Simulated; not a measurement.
Reactions of CH$_{8}$GeO$_{3}$Si, SMILES `C[SiH](O)[O][GeH2][OH]`.

Calculated with an electronic-structure code (gas phase, PBE0-D4/def2-TZVP geometries, no zero-point term in ΔE). CBS: MP2 limit from def2 TZ/QZ plus the TZ coupled-cluster correction, frozen cores. This one scheme is used for every species. def2 core potentials past Kr. For Ge, Sb outer-core shells are correlated without core-valence functions, which leaves a few kJ/mol of doubt a bond. Scalar relativity is left out up to krypton. One conformer a species, not always the lowest.

(1) Order these by ΔE at CCSD(T)/CBS, lowest first. (Estimate.)
A. `C[SiH](O)[O][GeH2][OH]` + `[OH][GeH2][SiH3]` → `C[SiH](O)[GeH2][OH]` + `[OH][GeH2][O][SiH3]`
B. `C[SiH](O)[O][GeH2][OH]` + `N[SiH](O)Cl` → `[OH][GeH2][NH][SiH](O)Cl` + `C[SiH](O)O`
C. `C[SiH](O)[O][GeH2][OH]` + H₂ → `O[SiH2][O][GeH2][OH]` + CH₄
D. `C[SiH](O)[O][GeH2][OH]` + `[SiH3]S` → `[OH][GeH2][SH]` + `C[SiH](O)O[SiH3]`
E. `C[SiH](O)[O][GeH2][OH]` + H₂S → `C[SiH](O)S` + `[OH][GeH2][OH]`
F. `C[SiH](O)[O][GeH2][OH]` → `[OH][GeH]` + `C[SiH](O)O`
G. `C[SiH](O)[O][GeH2][OH]` + `C=C[SiH](O)O` → `C=C[Si@@H](O)O[Si@@H](C)O` + `[OH][GeH2][OH]`
H. `C[SiH](O)[O][GeH2][OH]` + `[NH2][SbH][OH]` → `[CH3][Sb]([NH2])[OH]` + `O[SiH2][O][GeH2][OH]`

Largest T1 diagnostic: 0.016, for `[OH][GeH]`.

Answers

(1) D (-10.1 kcal/mol), C (-2.3 kcal/mol), G (+1.2 kcal/mol), H (+3.6 kcal/mol), B (+6.0 kcal/mol), A (+10.6 kcal/mol), E (+16.1 kcal/mol), F (+39.0 kcal/mol).

Wall-clock times of runs on species here (2 to 18 atoms): PBE0-D4/def2-TZVP relaxation (21 runs), 0.15 to 73 s each on 2 to 4 threads, plus one NVIDIA H100 GPU for 6 of the runs; PBE0-D4/def2-TZVP vibrational analysis (14 runs), 0.15 s to 2.5 min each on 2 to 4 threads. They ran on various AMD EPYC and Arm Neoverse processors (where recorded). Some hosts and some GPUs were shared, so the times are rough. The program was a development build.
